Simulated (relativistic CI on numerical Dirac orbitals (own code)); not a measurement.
# Electric-dipole transitions in Rg59+

These numbers are calculated, not measured: Dirac-Coulomb-Breit CI, KLI orbitals optimised for each configuration, model QED (radiative potential, 1s self-energy scaled to tabulated hydrogen-like ionisation energies up to Z = 110 and extrapolated), unscaled Slater integrals (own radial code, finite nucleus).

Configurations in the expansion (outside the closed core [Ar] 3d10): 4s2 4p6 4d10 4f6, 4s2 4p6 4d9 4f7, 4s2 4p6 4d10 4f5 5s, 4s2 4p5 4d10 4f7, 4s2 4p6 4d10 4f4 5s2, 4s2 4p6 4d10 4f5 5p, 4s2 4p6 4d10 4f4 5s 5p, 4p6 4d10 4f8, 4s2 4p5 4d10 4f5 5s2. Levels of other configurations are missing.

| λ vac (nm) | Lower | Upper | A (s⁻¹) | E lower (eV) | E upper (eV) |
| --- | --- | --- | --- | --- | --- |
| 2.4285 | 4s2 4p6 4d10 4f6 3P_0 [1] | 4s2 4p6 4d9 4f7 3D°_1 [333] | 1.44e+12 | 0.000 | 510.531 |
| 2.4394 | 4s2 4p6 4d10 4f6 3P_0 [1] | 4s2 4p6 4d9 4f7 3D°_1 [324] | 5.86e+12 | 0.000 | 508.252 |
| 2.4892 | 4s2 4p6 4d10 4f6 5D_1 [2] | 4s2 4p6 4d9 4f7 5P°_2 [377] | 2.00e+11 | 34.811 | 532.906 |
| 2.5103 | 4s2 4p6 4d10 4f6 3H_6 [3] | 4s2 4p6 4d9 4f7 3I°_7 [395] | 3.08e+12 | 44.729 | 538.633 |
| 2.5118 | 4s2 4p6 4d10 4f6 3H_6 [3] | 4s2 4p6 4d9 4f7 3G°_5 [392] | 1.92e+12 | 44.729 | 538.341 |
| 2.5195 | 4s2 4p6 4d10 4f6 5D_1 [2] | 4s2 4p6 4d9 4f7 3D°_2 [364] | 5.69e+11 | 34.811 | 526.916 |
| 2.5276 | 4s2 4p6 4d10 4f6 5D_1 [2] | 4s2 4p6 4d9 4f7 3D°_2 [360] | 1.27e+12 | 34.811 | 525.338 |
| 2.5295 | 4s2 4p6 4d10 4f6 3F_3 [5] | 4s2 4p6 4d9 4f7 3G°_4 [400] | 1.04e+12 | 49.427 | 539.578 |
| 2.5316 | 4s2 4p6 4d10 4f6 3H_6 [3] | 4s2 4p6 4d9 4f7 3I°_7 [381] | 3.58e+11 | 44.729 | 534.483 |
| 2.5402 | 4s2 4p6 4d10 4f6 5D_2 [4] | 4s2 4p6 4d9 4f7 3F°_3 [379] | 1.22e+12 | 45.596 | 533.682 |
| 2.5451 | 4s2 4p6 4d10 4f6 3G_4 [6] | 4s2 4p6 4d9 4f7 3G°_4 [400] | 5.20e+11 | 52.437 | 539.578 |
| 2.5474 | 4s2 4p6 4d10 4f6 3H_5 [7] | 4s2 4p6 4d9 4f7 3G°_4 [400] | 5.63e+11 | 52.864 | 539.578 |
| 2.5516 | 4s2 4p6 4d10 4f6 3G_4 [6] | 4s2 4p6 4d9 4f7 3G°_5 [392] | 1.93e+11 | 52.437 | 538.341 |
| 2.5539 | 4s2 4p6 4d10 4f6 3H_5 [7] | 4s2 4p6 4d9 4f7 3G°_5 [392] | 2.89e+11 | 52.864 | 538.341 |
| 2.5603 | 4s2 4p6 4d10 4f6 3F_3 [5] | 4s2 4p6 4d9 4f7 3F°_3 [379] | 4.28e+11 | 49.427 | 533.682 |
| 2.5711 | 4s2 4p6 4d10 4f6 3H_6 [3] | 4s2 4p6 4d9 4f7 3I°_7 [365] | 4.77e+11 | 44.729 | 526.950 |
| 2.5738 | 4s2 4p6 4d10 4f6 5D_1 [2] | 4s2 4p6 4d9 4f7 3F°_2 [348] | 2.15e+11 | 34.811 | 516.534 |
| 2.5744 | 4s2 4p6 4d10 4f6 5D_2 [4] | 4s2 4p6 4d9 4f7 3G°_3 [367] | 6.18e+10 | 45.596 | 527.199 |
| 2.5763 | 4s2 4p6 4d10 4f6 3G_4 [6] | 4s2 4p6 4d9 4f7 3F°_3 [379] | 1.36e+11 | 52.437 | 533.682 |
| 2.5844 | 4s2 4p6 4d10 4f6 5D_2 [4] | 4s2 4p6 4d9 4f7 3D°_2 [360] | 1.14e+11 | 45.596 | 525.338 |
| 2.5922 | 4s2 4p6 4d10 4f6 3F_3 [5] | 4s2 4p6 4d9 4f7 3G°_4 [368] | 7.12e+10 | 49.427 | 527.715 |
| 2.6016 | 4s2 4p6 4d10 4f6 5D_2 [4] | 4s2 4p6 4d9 4f7 3G°_3 [359] | 9.95e+10 | 45.596 | 522.158 |
| 2.6060 | 4s2 4p6 4d10 4f6 3H_6 [3] | 4s2 4p6 4d9 4f7 3I°_7 [355] | 6.25e+10 | 44.729 | 520.489 |
| 2.6178 | 4s2 4p6 4d10 4f6 3G_4 [6] | 4s2 4p6 4d9 4f7 3H°_5 [361] | 7.46e+10 | 52.437 | 526.064 |
| 2.6448 | 4s2 4p6 4d10 4f6 3H_6 [3] | 4s2 4p6 4d9 4f7 3I°_7 [338] | 3.25e+10 | 44.729 | 513.518 |
| 2.6552 | 4s2 4p6 4d10 4f6 3F_3 [5] | 4s2 4p6 4d9 4f7 3G°_4 [347] | 6.42e+10 | 49.427 | 516.369 |
| 2.6578 | 4s2 4p6 4d10 4f6 3H_5 [7] | 4s2 4p6 4d9 4f7 3H°_6 [351] | 5.28e+10 | 52.864 | 519.352 |
| 2.6612 | 4s2 4p6 4d10 4f6 3F_3 [5] | 4s2 4p6 4d9 4f7 5F°_4 [345] | 5.50e+10 | 49.427 | 515.328 |
| 2.6683 | 4s2 4p6 4d10 4f6 3G_4 [6] | 4s2 4p6 4d9 4f7 3G°_5 [349] | 5.18e+10 | 52.437 | 517.094 |
| 2.6832 | 4s2 4p6 4d10 4f6 3H_5 [7] | 4s2 4p6 4d9 4f7 3H°_6 [344] | 9.67e+10 | 52.864 | 514.937 |

Terms are leading LS components. Brackets give the number of a level in order of energy, since labels repeat. The list gives strong lines, with weight on those to low levels, without lines whose two gauges differ by over a factor of 2.5, among the lowest 400 of 9685 levels, so that lines to higher ones, which can be the strongest, are missing. Levels whose partners in the same complex of configurations lie outside the list can be far off, and so can their lines. Rates are taken at the computed energies, electric ones in the length gauge.

At this charge energies of transitions that change n are usually good to better than 1 %, and those within a shell (Δn = 0) to a few per cent.

LS names give the leading component of a level, which can be under half, so a name can repeat, a term be missing and a line seem to break the LS rules.

Timing: the calculation behind this needed 15 s (wall time) on one thread (processor not recorded).
